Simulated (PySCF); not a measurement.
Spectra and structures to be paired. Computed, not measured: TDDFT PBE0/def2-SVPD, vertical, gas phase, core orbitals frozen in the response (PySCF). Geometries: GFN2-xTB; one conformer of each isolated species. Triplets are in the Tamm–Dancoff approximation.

A. `C#Cc1cc(OC)sn1`
B. `CS[Si](N)(N)F`
C. `C#CC(=C)C(C)=S`
D. `[H]/N=C\[C@@H]1CCN1`
E. `Oc1c[nH]c2ccsc12`

Lowest singlet levels (six at most, fewer where fewer were computed) with oscillator strengths:

1. 242 nm (f 0.120); 234 nm (f 0.001); 233 nm (f 0.212); 228 nm (f 0.001); 221 nm (f 0.001); 209 nm (f 0.000); T1 3.39 eV
2. 270 nm (f 0.001); 265 nm (f 0.189); 248 nm (f 0.000); 236 nm (f 0.001); 236 nm (f 0.104); 230 nm (f 0.001); T1 3.25 eV
3. 214 nm (f 0.002); 205 nm (f 0.034); 185 nm (f 0.052); 177 nm (f 0.056); 175 nm (f 0.053); 173 nm (f 0.001); T1 5.34 eV
4. 612 nm (f 0.000); 321 nm (f 0.085); 276 nm (f 0.000); 261 nm (f 0.000); 252 nm (f 0.088); 214 nm (f 0.136); T1 1.61 eV
5. 238 nm (f 0.002); 216 nm (f 0.002); 200 nm (f 0.002); 183 nm (f 0.007); 178 nm (f 0.008); 175 nm (f 0.017); T1 4.34 eV

Question: Which spectrum belongs to which structure?

Answer: 1 = A, 2 = E, 3 = B, 4 = C, 5 = D.
- A: S1 at 5.13 eV, HOMO→LUMO (88%); Löwdin shares by element: HOMO sulfur 23%, nitrogen 20%, carbon 12% or more, oxygen 11% (atoms not listed hold the other 34%); LUMO carbon 29% or more, nitrogen 22%, sulfur 18% (atoms not listed hold the other 31%); HOMO -6.94 and LUMO -1.25 eV; point group Cs, 1 of its 6 listed states under f = 0.0005.
- B: S1 at 5.80 eV, HOMO→LUMO+1 (63%), HOMO→LUMO (32%); Löwdin shares by element: HOMO sulfur 72%, carbon 11%, silicon 7%; LUMO sulfur 24%, silicon 24%, hydrogen 10% or more, nitrogen 9% or more (atoms not listed hold the other 33%); HOMO -6.93 and LUMO 0.18 eV.
- C: S1 at 2.03 eV, HOMO→LUMO (99%); Löwdin shares by element: HOMO sulfur 73%, carbon 15% or more; LUMO carbon 56% or more, sulfur 28% (atoms not listed hold the other 16%); HOMO -6.47 and LUMO -2.88 eV.
- D: S1 at 5.20 eV, HOMO-1→LUMO (71%), HOMO→LUMO (26%); Löwdin shares by element: HOMO nitrogen 55%, carbon 18% or more (atoms not listed hold the other 27%); LUMO carbon 46% or more, nitrogen 35% or more (atoms not listed hold the other 20%); HOMO -6.95 and LUMO 0.05 eV.
- E: S1 at 4.59 eV, HOMO→LUMO+1 (98%); Löwdin shares by element: HOMO carbon 50% or more, nitrogen 10% (atoms not listed hold the other 39%); LUMO carbon 53% or more, sulfur 16% (atoms not listed hold the other 31%); HOMO -5.61 and LUMO -0.32 eV; point group Cs, 1 of its 6 listed states under f = 0.0005.
A and D have S1 within 0.08 eV of each other; their strongest listed levels stand at 5.31 eV (f 0.212) and 7.10 eV (f 0.017).

Without π bonds the low states may be Rydberg-like; a valence basis with one diffuse set may place them up to an eV too high.

Run times: 5 timed runs behind this (TDDFT PBE0/def2-SVPD; inputs of 13 to 14 atoms) needed 9.3 to 66 s of wall time each (median 21 s), on one thread of various AMD EPYC, Arm Neoverse and Intel Xeon processors. The hosts were shared with other jobs.
